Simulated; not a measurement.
The sulfur ion S4+, 12 electrons, occupied as [Ne] 3s1.5 3d0.5 (fractional occupations, a model configuration). Method: non-relativistic Kohn-Sham, TPSS, spin-polarised, spherical densities, point nucleus; open shells are filled with parallel spins first; meta-GGA in the generalised Kohn-Sham scheme; computed with a radial shooting solver on a logarithmic mesh with Libxc functionals.

Unscreened Slater integrals over Kohn-Sham orbitals (eV). They are taken over the spin-up orbitals.

integral    value
F0(3d,3d)  14.026
F2(3d,3d)  7.0923
F4(3d,3d)  4.5550
F0(3d,3s)  15.169
G2(3d,3s)  7.2288
F0(3d,2p)  18.490
F2(3d,2p)  3.1327
G1(3d,2p)  2.0375
G3(3d,2p)  1.1468
F0(3d,2s)  18.466
G2(3d,2s)  1.6691
F0(3s,3s)  16.679
F0(3s,2p)  21.941
G1(3s,2p)  1.8157
F0(3s,2s)  21.721
G0(3s,2s)  1.4464
F0(2p,2p)  56.746
F2(2p,2p)  26.300
F0(2p,2s)  53.642
G1(2p,2s)  31.779
F0(2s,2s)  51.593

Derived for the open shells (J is the average intra-shell exchange parameter used in DFT+U). 3d: Racah B = F2/49 - 5 F4/441 = 0.09310 eV, C = 35 F4/441 = 0.3615 eV, C/B = 3.88, F4/F2 = 0.642, J = (F2 + F4)/14 = 0.8320 eV.

Run time: the run behind this took 0.13 s on one thread (processor not recorded).
